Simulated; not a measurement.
Program: an electronic-structure code.

The input (input.yaml):

```yaml
crystal:
  periodic: [false, false, false]
  atoms:
    - { symbol: B, position_ang: [0.001238, -0.012532, 0.035376] }
    - { symbol: "N", position_ang: [0.011353, -0.113749, 1.446137] }
    - { symbol: H, position_ang: [-0.835139, -0.249612, 1.996252] }
    - { symbol: H, position_ang: [0.865743, -0.057075, 1.997899] }
    - { symbol: C, position_ang: [1.372556, 0.194569, -0.742187] }
    - { symbol: H, position_ang: [1.554057, -0.645575, -1.441024] }
    - { symbol: H, position_ang: [1.334813, 1.106609, -1.369193] }
    - { symbol: H, position_ang: [2.255545, 0.277028, -0.081649] }
    - { symbol: C, position_ang: [-1.381101, -0.109342, -0.744219] }
    - { symbol: H, position_ang: [-2.256272, -0.273118, -0.088448] }
    - { symbol: H, position_ang: [-1.565886, 0.815187, -1.325691] }
    - { symbol: H, position_ang: [-1.356907, -0.932489, -1.484753] }
basis:
  gaussian: { orbitals: "6-31G" }
hamiltonian:
  xc: pbe
md:
  timestep: 0.5
  n_steps: 25
  ensemble: npt_langevin
  temperature: 1500.0
  initial_velocities: maxwell_boltzmann
  seed: 764852
  masses: [{ species: H, mass: 3.016 }]
  pressure: 1.0
```

Launched with:

```bash
$ dft run input.yaml --threads 1 --pin off --max-ram 2048MiB --backend cpu --events-out ev --progress --plain --runs-dir out
```

What does the program answer?

The program refused the input.

```
Error: invalid value for `basis.gaussian`: such a run doesn't read md.pressure; remove what it names
```

Run time: the PBE/6-31G dynamics run behind this (12 atoms in its input) lasted 0.02 s of wall time on one thread of Arm Neoverse V2. The host was shared, so the time is rough. The program was a development build.
